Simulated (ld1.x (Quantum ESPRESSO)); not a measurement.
**Mn (Z = 25): ultrasoft pseudisation with PBE, scalar-relativistic reference atom.**

```
Element                 : Mn
Generator               : ld1.x (Quantum ESPRESSO) 7.5
Type                    : ultrasoft
Functional              : PBE
Relativity              : scalar-relativistic
Frozen core             : [Ne]
Valence charge          : 15
Reference configuration : 3s2 3p6 3d5 4s1 4p0 (charge +1)
Partial waves           : 3s (bound): rcut 1.15, rcutus 1.25 bohr; 4s (bound): rcut 1.15, rcutus 1.25 bohr; 3p (bound): rcut 1.25, rcutus 1.35 bohr; 4p (bound, empty): rcut 1.25, rcutus 1.35 bohr; 3d (bound): rcut 1.10, rcutus 1.40 bohr; 3d channel at 1.4 Ry: rcut 1.10, rcutus 1.40 bohr; 4f channel at 0.4 Ry: rcut 0.80, rcutus 1.10 bohr
Local potential         : all-electron potential smoothed inside 1.40 bohr (lloc = -2)
Core correction         : none
Augmentation charge     : built from norm-conserving waves at rcut, not smoothed further
```

All-electron outer shells of the reference configuration (PBE, scalar-relativistic, ld1.x):

```
shell  level (eV)  outermost node (bohr)  outermost maximum (bohr)
   2p     -638.32                      –                      0.19
   3s      -94.10                   0.34                      0.74
   3p      -62.83                   0.31                      0.75
   3d      -14.91                      –                      0.76
   4s      -11.88                   1.05                      2.38
   4p       -7.19                   1.15                      2.95
```

Results:

| Item | Value |
| --- | --- |
| Configuration tests | test run stopped at test 2 of 7 (negative rho) |
| Lowest eigenvalue of the overlap operator | 0.20 (s channel) |

A Bessel basis up to 400 Ry misses an occupied level by 1.51 Ry, so cutoffs and ghosts were not judged. The potential misses its own reference levels by up to 1.6 eV, so it is not fit for use.

Generation and tests took about 2.6 s on one core of a shared server CPU.
